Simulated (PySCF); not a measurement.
Values are calculated unless marked as measured or tabulated.
# C3H9Ge

C3H9Ge is a small molecule (built as: Ge site whose three back bonds go to CH3, CH3, CH3), neutral, doublet. The structure, one conformer, was relaxed in the gas phase by PBE0-D3(BJ)/def2-SVP. No frequency run checks that it is a minimum.

SMILES: [CH3][Ge]([CH3])[CH3]

```csv
atom,x (Å),y (Å),z (Å)
Ge1,-0.092,-0.261,-0.648
C2,0.378,-1.718,0.587
C3,-1.754,0.598,-0.041
C4,1.358,1.068,-0.667
H5,1.339,-2.171,0.303
H6,0.470,-1.318,1.611
H7,-0.392,-2.503,0.588
H8,-2.584,-0.122,-0.017
H9,-1.603,0.991,0.979
H10,-2.031,1.434,-0.699
H11,1.445,1.532,0.330
H12,2.319,0.593,-0.915
H13,1.159,1.859,-1.403
```

EPR values by unrestricted B3LYP, IGLO-III on C, def2-TZVP-core on Ge, pcH-1 on H (-core: s and p functions uncontracted, three tight s functions added).

Q: Predict g and the largest hyperfine couplings. Where does the spin sit?

A: g = 2.0019, 2.0160, 2.0160. The spin sits on Ge1 (84 %, bonded to 3 C) by Mulliken populations.
```
atom  isotope  isotropic (MHz)  dipolar, principal values (MHz)
 Ge1     73Ge           -198.6                -64.7, 32.4, 32.4
  H6       1H             54.4                   -4.4, 0.6, 3.8
 H11       1H             54.2                   -4.4, 0.6, 3.8
  H9       1H             53.7                   -4.4, 0.7, 3.7
  C3      13C             39.9                 -5.5, -5.2, 10.7
  C2      13C             39.9                 -5.5, -5.1, 10.6
```

Q: How do the isotropic couplings move with BHandHLYP?

A: Ge1 -198.6 to -215.7 MHz, H6 54.4 to 52.3 MHz, H11 54.2 to 52.1 MHz, H9 53.7 to 51.6 MHz.

Hyperfine couplings lack scalar relativity, which matters from Cu on.

Cost: of two timed runs behind this (inputs of 13 atoms), the shorter needed 62 s of wall time and the longer 64 s, on one thread of Intel Xeon 6975P-C. The hosts were shared with other jobs.
